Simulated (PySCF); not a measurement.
Al(H)2(OH)(HOMe) (CH₇AlO₂), SMILES CO.[OH][AlH2] (of its parts, which are bonded in the computed structure), neutral, multiplicity 1.

Geometry: PBE-D3(BJ)/def2-SVP. The structure was generated by enumeration; whether it is a known compound was not checked.

These are PBE-D3(BJ)/def2-SVP run with PySCF values and carry that method's errors.

Frequencies are harmonic and unscaled.

```csv
mode,ν (cm⁻¹),IR (km/mol),moving atoms (share of kinetic energy)
1,41,9.0,"O 38 %, H 37 %, C 14 %, Al 10 %"
2,126,19.3,H 93 %
3,168,24.4,"O 61 %, C 19 %, H 16 %"
4,234,1.9,"H 41 %, O 32 %, C 19 %, Al 8 %"
5,263,112.3,H 90 %
6,327,20.4,"H 57 %, Al 25 %, O 12 %"
7,389,39.0,"O 46 %, H 30 %, Al 22 %"
8,467,48.5,H 96 %
9,536,111.9,"H 81 %, Al 9 %, O 9 %"
10,655,190.6,"H 78 %, O 14 %"
11,706,192.4,"H 66 %, O 25 %, Al 8 %"
12,747,196.0,"H 72 %, O 18 %, Al 10 %"
13,799,185.8,"H 54 %, Al 29 %, O 18 %"
14,1014,63.5,"C 47 %, O 39 %, H 14 %"
15,1069,83.4,"H 85 %, C 8 %"
16,1133,0.8,"H 78 %, C 17 %"
17,1299,31.2,"H 76 %, C 14 %, O 10 %"
18,1390,3.2,H 93 %
19,1427,6.6,H 94 %
20,1431,6.1,H 96 %
21,1823,332.6,H 95 %
22,1835,138.0,H 98 %
23,2975,48.1,H 98 %
24,3077,16.1,"H 90 %, C 10 %"
25,3107,3.3,"H 90 %, C 10 %"
26,3718,90.0,H 94 %
27,3811,51.4,H 94 %
```
